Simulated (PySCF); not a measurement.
Two species compared at the same levels of theory.

First species: C₆H₈.
InChI=1S/C6H8/c1-3-6-4-5(6)2/h3,6H,1-2,4H2/t6-/m1/s1

Second species: C3H9FSi2.
InChI=1S/C3H9FSi2/c1-6(4)2-5-3-6/h2-3,5H2,1H3

Levels: B3LYP/def2-SVPD for dipole moment, HOMO energy, LUMO energy, HOMO–LUMO gap, static isotropic polarisability and electronic spatial extent ⟨r²⟩ about the centre of nuclear charge; TDDFT B3LYP/def2-SVPD for lowest singlet excitation; TDA B3LYP/def2-SVPD for lowest triplet excitation (Tamm–Dancoff); GFN2-xTB for rotational constant A and rotational constant C. Geometries: GFN2-xTB. Each species is one conformer at its optimised geometry, gas phase, non-relativistic unless stated. Electronic properties by PySCF.

The conformers computed, where there is a choice (atom-mapped SMILES and torsion angles):
- `[CH2:1]=[CH:2][C@@H:3]1[CH2:4][C:5]1=[CH2:6]`: C1–C2–C3–C4 -147°

(1) Which has the higher LUMO energy?

(2) Which of the two has the higher S1 energy, and by how much?

(3) Which of the two has the higher HOMO energy, and by how much?

(4) Which has the higher dipole moment?

(5) Which has the higher ⟨r²⟩?

(6) Which has the higher rotational constant A?

(7) Which has the higher HOMO–LUMO gap?

(8) Which of the two has the higher T1 energy, and by how much?

Results:

(1) The second: 0.04 eV against -0.32 eV, a difference of 0.36 eV.

(2) The second: 6.73 eV against 5.59 eV, a difference of 1.14 eV.

(3) The first: -6.83 eV against -7.72 eV, a difference of 0.89 eV.

(4) The second: 1.82 D against 0.44 D, a difference of 1.38 D.

(5) The second: 950 bohr² against 664 bohr², a difference of 286 bohr².

(6) The first: 8.033 GHz against 3.757 GHz, a difference of 4.276 GHz.

(7) The second: 7.76 eV against 6.51 eV, a difference of 1.25 eV.

(8) The second: 6.49 eV against 4.34 eV, a difference of 2.15 eV.

On the first: No computed singlet falls in the visible range (750 to 380 nm, 1.65 to 3.26 eV); S1 lies 2.33 eV above its blue end. The polarisability is 11.04 Å³ as a volume (1 au = 0.148185 Å³), or 1.69 au for each of the 44 electrons.

On the second: In wavenumbers S1 is 54300 cm⁻¹ (1 eV = 8065.54 cm⁻¹). The principal polarisabilities are 73.8, 79.6 and 104.5 au; their mean is the isotropic value.

Of two timed runs behind this (TDDFT B3LYP/def2-SVPD; inputs of 14 to 15 atoms), the shorter needed 28 s of wall time and the longer 86 s, on one thread of Arm Neoverse V2 or Intel Xeon at 2.5 GHz. The hosts were shared with other jobs, which can slow a run.
